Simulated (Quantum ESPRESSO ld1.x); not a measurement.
Results of a calculation; reference values are marked as such.
The cobalt ion Co12+, 15 electrons, occupied as [Ne] 3s2 3p3. Code: ld1.x of Quantum ESPRESSO 7.5. Model: scalar-relativistic Kohn-Sham, LDA (Slater exchange, Perdew-Zunger correlation), spin-polarised, spherical densities, point nucleus; open shells are filled with parallel spins first.

Unscreened Slater integrals over Kohn-Sham orbitals (cm^-1). They are taken over the spin-up orbitals.

integral    value
F0(3p,3p)  293640
F2(3p,3p)  149030
F0(3p,3s)  292550
G1(3p,3s)  193290
F0(3p,2p)  391670
F2(3p,2p)   91016
G0(3p,2p)   36823
G2(3p,2p)   39341
F0(3p,2s)  381810
G1(3p,2s)   28659
F0(3s,3s)  291950
F0(3s,2p)  384080
G1(3s,2p)   36936
F0(3s,2s)  377000
G0(3s,2s)   29382
F0(2p,2p)  896640
F2(2p,2p)  423000
F0(2p,2s)  825830
G1(2p,2s)  475730
F0(2s,2s)  780200

Derived for the open shells (J is the average intra-shell exchange parameter used in DFT+U). 3p: J = F2/5 = 29810 cm^-1.

Time and hardware: the run behind this took 1.7 s (wall time) on one thread (processor not recorded).
